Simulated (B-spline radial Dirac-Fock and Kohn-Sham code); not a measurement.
# Fm⁺: eigenvalues, ΔSCF and the reference

System: the Fm⁺ ion in the configuration 1s2 2s2 2p6 3s2 3p6 3d10 4s2 4p6 4d10 4f14 5s2 5p6 5d10 5f12 6s2 6p6 7s1.

The density-functional columns are spherical, spin-unpolarised Dirac-Kohn-Sham results without Breit or QED terms: −ε is minus the orbital energy of the initial state and ΔSCF the difference of two total energies. The reference in the last column comes from Dirac-Fock ΔSCF + Breit + QED. All numbers are from a radial atomic solver, in eV; a selection of levels is shown. The Kohn-Sham columns are given as differences from the reference. For the 1s level of heavy atoms much of the gap between ΔSCF and the reference is the Breit and QED part, -991.4 eV here; for other levels the error of the functional can be larger.

```
level  LDA −ε − DF  LDA ΔSCF − DF  PBE −ε − DF  PBE ΔSCF − DF  Dirac-Fock
    K       +111.9         +999.4       +213.0        +1104.5    141930.6
   L1       -180.9           -9.5       -163.4           +7.5     27595.7
   L2        -89.2         +139.9        -80.0         +148.9     26652.4
   L3       -154.5          +11.4       -151.4          +14.2     20877.7
   M1       -123.2          -73.3       -118.6          -68.8      7226.0
   M2        -94.0          -39.0        -91.9          -37.0      6796.3
   M3        -98.6          -53.8        -98.1          -53.4      5426.3
   M4        -72.7          -17.6        -73.0          -17.9      4765.8
   M5        -76.8          -24.9        -77.1          -25.3      4505.4
   N1        -73.2          -52.6        -71.1          -50.6      1969.8
   N2        -61.0          -40.1        -60.1          -39.2      1770.4
   N3        -59.4          -41.3        -58.7          -40.6      1395.4
   N4        -43.6          -25.1        -43.6          -25.1      1082.7
   N5        -43.3          -25.5        -43.3          -25.5      1016.1
   O1        -27.8          -18.0        -28.2          -18.4       468.3
   O2        -21.9          -12.2        -22.5          -12.9       384.6
   O3        -24.1          -15.3        -24.0          -15.2       289.5
   O4        -14.1           -5.7        -14.2           -5.9       165.4
   O5        -14.1           -6.0        -14.2           -6.1       151.1
 O6,7         -3.2           +3.6         -3.5           +3.3       15.13
   P2         -4.8           +1.4         -5.2           +1.0       48.36
   P3         -4.2           +1.5         -4.5           +1.1       33.00
   Q1         -1.7           +1.4         -2.0           +1.1       11.53
```

For the outermost level NIST gives 12.4 ± 0.4 eV (semi-empirical); the differences from it are LDA −ε -2.53, LDA ΔSCF +0.48, PBE −ε -2.84, PBE ΔSCF +0.22, Dirac-Fock -0.87 eV.

Values without a named source are computed, but for edge energies of neutral atoms, which are taken from tables.
